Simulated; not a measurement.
Isolated molecules relaxed with PBE0-D4/def2-TZVP; ΔE leaves out vibrations. CBS: MP2 limit from def2 TZ/QZ plus the TZ coupled-cluster correction, frozen cores. Functionals use def2-TZVPP. B3LYP here is the variant with VWN-RPA as its local correlation; programs differ in this. One conformer a species, not always the lowest.

Consider the redistribution: `BNBN[SiH3]` + `CNBO` → `BNBNC` + `OBN[SiH3]`.

`BNBN[SiH3]`:

Z-matrix (Å, degrees):
```
Si
N 1 1.744
H 1 1.484 2 113.4
H 1 1.483 2 111.0 3 123.6
H 1 1.488 2 105.3 3 -118.1
B 2 1.409 1 134.3 3 -84.6
H 2 1.010 1 112.6 3 103.8
N 6 1.445 2 124.0 1 10.9
H 6 1.200 2 118.4 1 -168.4
B 8 1.402 6 129.9 2 17.0
H 8 1.010 6 113.9 2 -168.9
H 10 1.196 8 119.8 6 -1.1
H 10 1.197 8 119.8 6 177.4
```

`CNBO`:

Cartesian coordinates in Å:
```
C -0.940 0.322 -1.102
N -0.056 0.518 0.017
B 0.639 -0.478 0.704
O 1.444 -0.114 1.756
H -0.593 0.851 -1.996
H -0.986 -0.741 -1.340
H -1.959 0.660 -0.885
H 0.054 1.475 0.315
H 0.523 -1.627 0.368
H 1.876 -0.865 2.162
```

`BNBNC`:

Cartesian coordinates in Å:
```
B -0.539 1.112 -1.491
N -1.293 0.608 -0.423
B -0.910 0.070 0.870
N 0.300 -0.561 1.153
C 1.394 -0.918 0.279
H 0.656 1.085 -1.458
H -1.110 1.593 -2.428
H -2.289 0.759 -0.501
H -1.703 0.153 1.767
H 0.439 -0.834 2.111
H 2.164 -0.142 0.233
H 1.861 -1.843 0.623
H 1.029 -1.082 -0.735
```

`OBN[SiH3]`:

Cartesian coordinates in Å:
```
O 1.637 -0.677 -0.340
B 0.472 -1.237 0.109
N -0.638 -0.381 0.261
Si -0.658 1.328 -0.074
H 2.354 -1.305 -0.422
H 0.398 -2.409 0.365
H -1.494 -0.797 0.591
H -0.357 1.611 -1.500
H 0.317 2.062 0.771
H -2.031 1.805 0.238
```

```csv
level,ΔE (kJ/mol),difference from CCSD(T)/CBS
PBE-D4,-0.1,1.6
r2SCAN-D4,-0.9,0.8
PBE0-D4,0.6,2.3
B3LYP-D4,-0.8,0.9
ωB97X-V,-0.8,0.9
ωB97M-V,-0.5,1.2
B2PLYP,-1.8,-0.1
PBE,-0.6,1.1
r2SCAN,-1.1,0.6
PBE0,0.1,1.8
B3LYP,-1.7,0.0
HF/def2-TZVPP,-1.5,0.2
MP2/def2-TZVPP,-1.6,0.1
SCS-MP2/def2-TZVPP,-1.7,0.0
CCSD/def2-TZVPP,-1.5,0.2
CCSD(T)/def2-TZVPP,-1.6,0.1
HF/def2-QZVPP,-1.7,0.0
MP2/def2-QZVPP,-1.7,0.0
SCS-MP2/def2-QZVPP,-1.8,-0.1
HF/CBS(def2),-1.7,0.0
MP2/CBS(def2),-1.6,0.1
CCSD/CBS(def2),-1.6,0.1
CCSD(T)/CBS,-1.7,0
```

Largest T1 diagnostic among the species: 0.013.

CCSD(T)/CBS has its own doubt, a few kJ/mol and more with outer-core shells, so smaller differences from it don't rank the levels.

Wall-clock times of runs on species here (10 to 13 atoms): PBE-D4/def2-TZVPP single point (4 runs), 1.1 to 2.9 s each; r2SCAN-D4/def2-TZVPP single point (4 runs), 1.7 to 5.5 s each; B97M-V/def2-TZVPP single point (3 runs), 3.2 to 4.9 s each; wB97M-V/def2-TZVPP single point (4 runs), 3.6 to 14 s each; MP2/def2-QZVPP single point (4 runs), 7.5 to 34 s each; PBE0-D4/def2-TZVP vibrational analysis (3 runs), 44 to 93 s each. They ran on 2 to 4 threads of various AMD EPYC, Arm Neoverse and Intel Xeon processors. The hosts were shared, and the program was a development build.
